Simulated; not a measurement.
The numbers below are computed, except where a source is named.
Question: The mean radii <r> (bohr) of the occupied orbitals of an atom or ion are listed with their occupations. Code: a radial shooting solver on a logarithmic mesh with Libxc functionals. Model: non-relativistic Kohn-Sham, r2SCAN, spin-unpolarised, spherical densities, point nucleus; meta-GGA in the generalised Kohn-Sham scheme.

| orbital | occ. | <r> |
|---|---|---|
| 1s | 2 | 0.01592 |
| 2s | 2 | 0.06652 |
| 2p | 6 | 0.05609 |
| 3s | 2 | 0.1651 |
| 3p | 6 | 0.1565 |
| 3d | 10 | 0.1355 |
| 4s | 2 | 0.3499 |
| 4p | 6 | 0.3489 |
| 4d | 10 | 0.3441 |
| 4f | 14 | 0.3287 |
| 5s | 2 | 0.7187 |
| 5p | 6 | 0.7473 |
| 5d | 10 | 0.8255 |
| 6s | 2 | 1.635 |
| 6p | 6 | 1.841 |
| 5f | 7 | 1.199 |
| 7s | 1 | 4.461 |

Name the element and its charge.

Answer: Z = 95, americium, charge +1: Am+ in [Rn] 5f7 7s1. The 1s radius gives Z: for a bare nucleus <r> = 1.5/Z, 0.01579 bohr for Z = 95, and screening makes it slightly larger (0.01592 here). The occupations add up to 94, and the charge is Z minus that.

The calculation behind this took 0.15 s (wall time) on one thread (processor not recorded).
